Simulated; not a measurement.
`[Cl][In]([Cl])[SeH]` and `[CH3][In]([Cl])[SeH]` differ in one atom or group.

PBE0-D4/def2-TZVP geometries, multiplicity 1. Each molecule was computed in one conformer, which needn't be the lowest.

Elements past krypton have def2 core potentials. Scalar relativity is left out up to krypton. Spin–orbit coupling is left out; it splits and shifts lone-pair levels of the heavy atoms by tenths of an eV.

```csv
property,`[Cl][In]([Cl])[SeH]`
LUMO energy (PBE0/def2-TZVPP) / eV,-2.51
"ideal-gas entropy at 298 K and 1 bar (rigid rotor, harmonic PBE0-D4/def2-TZVP) / J/(mol·K)",379
size of the dipole moment (B3LYP/def2-TZVPP) / D,2.07
size of the dipole moment (ωB97M-V/def2-TZVPP) / D,1.97
HOMO energy (ωB97M-V/def2-TZVPP) / eV,-10.06
HOMO–LUMO gap (PBE/def2-TZVPP) / eV,3.43
```

Task: What does the change do to each property? (An estimate is asked.)

Result: The calculation gave: 
```tsv
property	`[CH3][In]([Cl])[SeH]`	shift
LUMO energy (PBE0/def2-TZVPP) / eV	-1.34	1.17
ideal-gas entropy at 298 K and 1 bar (rigid rotor, harmonic PBE0-D4/def2-TZVP) / J/(mol·K)	399	20
size of the dipole moment (B3LYP/def2-TZVPP) / D	2.71	0.64
size of the dipole moment (ωB97M-V/def2-TZVPP) / D	2.67	0.70
HOMO energy (ωB97M-V/def2-TZVPP) / eV	-9.46	0.60
HOMO–LUMO gap (PBE/def2-TZVPP) / eV	4.02	0.59
```

With PBE0 the HOMO rises by 0.60 eV and the LUMO rises by 1.17 eV, so the gap widens by about 0.57 eV. PBE moves the HOMO by 0.57 eV and ωB97M-V by 0.60 eV. The zero-point energy changes by 90.5 kJ/mol with +9 modes. Dipoles are sizes alone; their direction can turn. Modes under 60 cm⁻¹, often nearly free rotors, make the harmonic entropy too high.

B3LYP here is the variant with VWN-RPA as its local correlation; programs differ in this.

Wall times of runs on species here (5 to 8 atoms): PBE0-D4/def2-TZVPP single point (2 runs), 3 to 4 s each; B97M-V/def2-TZVPP single point (2 runs), 7 to 11 s each; wB97M-V/def2-TZVPP single point (2 runs), 11 to 14 s each; PBE0-D4/def2-TZVP relaxation (2 runs), 23 to 37 s each; PBE0-D4/def2-TZVP vibrational analysis (2 runs), 89 s to 2.4 min each. They ran on 4 threads of Arm Neoverse V1. The hosts were shared with other jobs. The program was a development build.
